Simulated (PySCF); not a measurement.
# Ionising MgAt

UHF-CCSD; basis Mg cc-pVDZ, At cc-pVDZ-PP with ECP60; scalar-relativistic core potentials; PySCF 2.14. Neutral (UHF): doublet (σ ↑), Re = 2.689 Å, ωe = 295 cm⁻¹, De = 1.68 eV.

MgAt⁺ (RHF): singlet (closed shell), Re = 2.573 Å, ωe = 349 cm⁻¹. The energies at the minima are -461.15869 hartree for MgAt and -460.89364 for MgAt⁺.

Problem. Work out the adiabatic ionisation energy, without and with harmonic zero-point energies (1 hartree = 27.2114 eV, 1 eV = 8065.5 cm⁻¹), and the change of the bond length.

Solution. At CCSD: 0.26505 hartree = 7.212 eV between the minima; the zero-point term (349.0 − 295.0)/2 cm⁻¹ = +0.003 eV makes it 7.216 eV. Re changes by -11.6 pm against the neutral. The electron leaves a σ orbital, and the shorter bond of the ion fits an antibonding orbital, or a change in how ionic the bond is.

Correlated steps freeze 5 core orbitals. Correlated levels converge slowly with the basis: in double zeta they bind strong bonds too weakly, by up to about 1 eV, and carry superposition errors of some tenths. These are scalar-relativistic numbers at best; spin–orbit coupling would shift them, the dissociation energy most. States were picked by a PBE0 search and need not be the measured ground states.

Neutral and ion stand on different kinds of reference determinant, which adds to the error of the difference.
